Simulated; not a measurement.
Reactions of CH₇BNP, SMILES `CB(N)P`.

Computed with an electronic-structure code on PBE0-D4/def2-TZVP structures; ΔE is electronic, products minus reactants. CCSD(T)/CBS adds triple-zeta CCSD(T) − MP2 to the extrapolated MP2 energy (def2 sets, frozen cores). This one scheme is used for every species. For Se outer-core shells are correlated without core-valence functions, which leaves a few kJ/mol of doubt a bond. Scalar relativity is left out up to krypton. Each species was taken in one conformer, which may not be the lowest.

Order these by ΔE at CCSD(T)/CBS, lowest first. (An estimate is asked.)
A. `CB(N)P` + `OBCl` → `CB(N)B(O)Cl` + PH₃
B. `CB(N)P` + `O[SiH2][SiH2]CCl` → `O[SiH2][SiH2]P` + `CB(N)CCl`
C. `CB(N)P` + `PBS` → `PBSP` + `CBN`
D. `CB(N)P` + `OB(F)F` → `FB(F)OP` + `CBN`
E. `CB(N)P` + H₂Se → `P[SeH]` + `CBN`
F. `CB(N)P` + `N[SiH2]O[SiH2][SiH3]` → `CB(N)[SiH2][SiH3]` + `N[SiH2]OP`

B (-27.3 kJ/mol), E (-4.8 kJ/mol), C (+8.6 kJ/mol), A (+29.3 kJ/mol), D (+41.4 kJ/mol), F (+133.4 kJ/mol).

Largest T1 diagnostic: 0.016, for `PBSP`.

Wall-clock times of runs on species here: PBE0-D4/def2-TZVP vibrational analysis (13 runs), 4.5 s to 3.6 min each. They ran on 2 to 4 threads of various AMD EPYC, Arm Neoverse and Intel Xeon processors (where recorded). Some shared hosts; development build.
